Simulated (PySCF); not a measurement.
C5H8BNO2.
SMILES with atom numbers: `[N:1]#[C:2][CH2:3][C@@H:4]1[CH2:5][CH2:6][O:7][BH:8][O:9]1` (hydrogens: H10, H11 on C3; H12 on C4; H13, H14 on C5; H15, H16 on C6; H17 on B8)

The closed-shell ground state was solved at several levels (PySCF, density fitting, gas phase, non-relativistic). One conformer (not necessarily the lowest) at the PBE0-D3(BJ)/def2-SVP geometry, without solvent, vibrations or thermal averaging.

| level | basis functions | HOMO (eV) | LUMO (eV) | gap (eV) | dipole (D) |
| --- | --- | --- | --- | --- | --- |
| B3LYP/pcJ-1 | 323 | -8.56 | 0.14 | 8.70 | 1.27 |
| PBE0/pcSseg-1 | 193 | -8.83 | 0.42 | 9.25 | 1.29 |
| PBE/pcSseg-1 | 193 | -7.28 | -0.65 | 6.63 | 1.25 |

Question: What might CAM-B3LYP/def2-SVPD (250 basis functions) give for the same quantities?

Answer: HOMO -10.32 eV, LUMO 0.75 eV, gap 11.07 eV, dipole 1.34 D.

Question: Over all these levels, which gives the widest orbital gap and which the narrowest?

Answer: CAM-B3LYP/def2-SVPD (range-separated hybrid) has the widest, 11.07 eV, and PBE/pcSseg-1 (GGA) the narrowest, 6.63 eV. Functional and basis both differ between the two, so the spread mixes both effects.

Question: How far do the dipole and the HOMO energy spread over the levels?

Answer: The dipole runs from 1.25 to 1.34 D (mean 1.29 D) and the HOMO from -10.32 to -7.28 eV.

Wall times with 17 atoms in the input: PBE0/pcSseg-1 NMR shielding, 36 s; PBE/pcSseg-1 NMR shielding, 43 s; B3LYP/pcJ-1 indirect spin-spin coupling, 87 s; TDDFT CAM-B3LYP/def2-SVPD, 6.6 min. They ran on one thread of Arm Neoverse V1. The times give a sense of scale, and aren't a controlled comparison. The hosts were shared with other jobs.
